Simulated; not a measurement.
A set of 12 reactions (ligand exchange), with CCSD(T)/CBS values in kJ/mol:

```json
{"reaction": "`[AlH2][B]([SiH3])O[SiH3]` + `[SiH3][SeH]` → `[AlH2][Se][SiH3]` + `[SiH3]BO[SiH3]`", "ΔE": "-169.0"}
{"reaction": "`[OH][InH][ZnH]` + HCl → `[OH][InH][Cl]` + `[ZnH2]`", "ΔE": "-49.4"}
{"reaction": "`C[Si](O)(Br)O[SiH3]` + H–F → `O[Si](F)(Br)O[SiH3]` + CH₄", "ΔE": "-135.9"}
{"reaction": "`[CH3][In]([F])[SeH]` + HI → `[CH3][In]([F])[I]` + H₂Se", "ΔE": "-35.3"}
{"reaction": "`C[SiH]` + CH₃OH → `CO[SiH]` + CH₄", "ΔE": "-151.5"}
{"reaction": "`[AlH2][BH]O[SiH3]` + CH₃SH → `CSBO[SiH3]` + `[AlH3]`", "ΔE": "-121.3"}
{"reaction": "`[CH3][Ge]([F])([F])[Cl]` + CH₃SH → `C[S][Ge]([CH3])([F])[F]` + HCl", "ΔE": "24.7"}
{"reaction": "`CN(C)[SiH]([SiH3])Cl` + CH₃OH → `CO[SiH]([SiH3])Cl` + `CNC`", "ΔE": "-36.1"}
{"reaction": "`[CH3][AlH][CH2]F` + H–F → `F[CH2][AlH][F]` + CH₄", "ΔE": "-191.9"}
{"reaction": "`[F][GaH][SH]` + `O[SiH3]` → `[F][GaH][O][SiH3]` + H₂S", "ΔE": "14.7"}
{"reaction": "`CC1=CC(C(F)(F)F)=[O+][Ti-]([OH])([F])([Cl])[O]1` + HCl → `CC1=CC(C(F)(F)F)=[O+][Ti-]([F])([Cl])([Cl])[O]1` + H₂O", "ΔE": "-12.9"}
{"reaction": "`C=C[SiH2][S][GeH3]` + `[SiH3][SiH2]S` → `[SiH3][SiH2][S][GeH3]` + `C=C[SiH2]S`", "ΔE": "0.0"}
```

Calculated with an electronic-structure code (gas phase, PBE0-D4/def2-TZVP geometries, no zero-point term in ΔE). CCSD(T)/CBS is the MP2 limit (def2-TZVPP, def2-QZVPP) plus CCSD(T) − MP2 in def2-TZVPP, frozen cores. This one scheme is used for every species. DFT in def2-TZVPP. B3LYP here is the variant with VWN-RPA as its local correlation; programs differ in this. def2 core potentials past Kr. For Br, Ga, Ge, I, In, Se, Ti outer-core shells are correlated without core-valence functions, which leaves a few kJ/mol of doubt a bond. Scalar relativity is left out up to krypton. One conformer a species, not always the lowest.

(1) Give the mean, mean absolute and largest difference (level minus CCSD(T)/CBS, kJ/mol) for: PBE-D4, PBE0-D4, B3LYP-D4, ωB97M-V, B2PLYP, PBE, r2SCAN, HF/def2-TZVPP, MP2/def2-TZVPP, CCSD/def2-TZVPP, CCSD(T)/def2-TZVPP, SCS-MP2/def2-QZVPP, HF/CBS(def2), CCSD/CBS(def2). (Best estimate.)

The largest T1 diagnostic in the set is 0.021, for `CC1=CC(C(F)(F)F)=[O+][Ti-]([F])([Cl])([Cl])[O]1` (customary mark 0.02).

CCSD(T)/CBS is a level of theory with its own doubt, and the functionals carry their triple-zeta basis error, so these figures describe this set and don't rank the functionals.

Answers

(1) The program gave:
```
             level  mean  mean absolute  largest
            PBE-D4   4.5            5.6     19.5
           PBE0-D4   3.4            3.9     10.7
          B3LYP-D4  -1.3            2.8     -8.2
           ωB97M-V   0.1            2.9      6.2
            B2PLYP  -3.1            4.7    -10.4
               PBE   4.2            5.2     17.3
            r2SCAN  -2.0            4.7     -9.2
     HF/def2-TZVPP  -7.8           13.6    -27.9
    MP2/def2-TZVPP  -2.7            3.7    -10.3
   CCSD/def2-TZVPP   0.2            3.9     11.6
CCSD(T)/def2-TZVPP   0.3            2.5      6.4
SCS-MP2/def2-QZVPP  -3.4            4.5     -9.7
      HF/CBS(def2)  -8.5           14.5    -30.7
    CCSD/CBS(def2)  -0.1            2.3      5.2
```

Wall-clock times of runs on species here (2 to 19 atoms): PBE-D4/def2-TZVPP single point (41 runs), 0.2 to 17 s each on 2 to 11 threads, plus one NVIDIA H100 GPU for 6 of the runs; B3LYP-D4/def2-TZVPP single point (41 runs), 0.25 to 40 s each on 2 to 11 threads, plus one NVIDIA H100 GPU for 6 of the runs; CCSD(T)/def2-QZVPP single point (12 runs), 0.75 s to 3.9 min each on 2 to 4 threads, plus one NVIDIA H100 GPU for one of the runs; wB97M-V/def2-TZVPP single point (41 runs), 0.55 to 26 s each on 2 to 11 threads, plus one NVIDIA H100 GPU for 6 of the runs; PBE0-D4/def2-TZVP relaxation (41 runs), 0.6 s to 2 min each on 2 to 11 threads, plus one NVIDIA H100 GPU for 7 of the runs; PBE0-D4/def2-TZVP vibrational analysis (36 runs), 0.8 s to 9.1 min each on 2 to 8 threads, plus one NVIDIA H100 GPU for 3 of the runs. They ran on various AMD EPYC, Arm Neoverse and Intel Xeon processors (where recorded). Some hosts and some GPUs were shared, so the times are rough. The program was a development build.
